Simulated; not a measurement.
C2H9BSSi, SMILES `CBC[SiH2]S`. Charge 0, multiplicity 1.

Z-matrix (Å, degrees):
```
C
B 1 1.559
H 1 1.099 2 108.2
H 1 1.095 2 110.8 3 -114.4
H 1 1.092 2 115.5 3 121.1
C 2 1.552 1 123.0 3 -117.0
H 2 1.202 1 118.3 3 63.8
Si 6 1.878 2 106.8 1 -80.8
H 6 1.097 2 113.5 1 33.1
H 6 1.093 2 114.7 1 160.2
S 8 2.145 6 112.4 2 -38.3
H 8 1.487 6 110.1 2 -162.4
H 8 1.484 6 110.9 2 76.4
H 11 1.344 8 94.9 6 -54.9
```

(1) What are the harmonic wavenumbers in cm⁻¹ at PBE0-D4/def2-TZVP (finite differences of forces, unscaled)? (Best estimate.)

(2) Is this a minimum?

(3) Give the ideal-gas thermochemistry at 298.15 K and 1 bar (rigid rotor, harmonic oscillator; point group C1, symmetry number 1).

Results:

(1) The program gave: 35, 73, 99, 130, 213, 259, 346, 488, 504, 608, 640, 676, 747, 770, 790, 843, 913, 938, 944, 1026, 1047, 1104, 1234, 1322, 1420, 1444, 1457, 2213, 2238, 2579, 2708, 3024, 3045, 3086, 3117, 3122.

(2) Yes, all 36 modes are real.

(3) Zero-point energy 270.4 kJ/mol; H(298) − E = 295.8 kJ/mol; entropy 387.2 J/(mol·K), of which translation 166.8, rotation 116.0, vibration 104.4; G(298) − E = 180.4 kJ/mol. Modes under 100 cm⁻¹ are hindered rotations or soft bends, so the harmonic entropy is rough.

Wall-clock times of runs on this molecule (14 atoms): PBE0-D4/def2-TZVP relaxation, 69 s; PBE0-D4/def2-TZVP vibrational analysis, 4.5 min. They ran on 4 threads of Arm Neoverse V2. The hosts were shared, and the program was a development build.
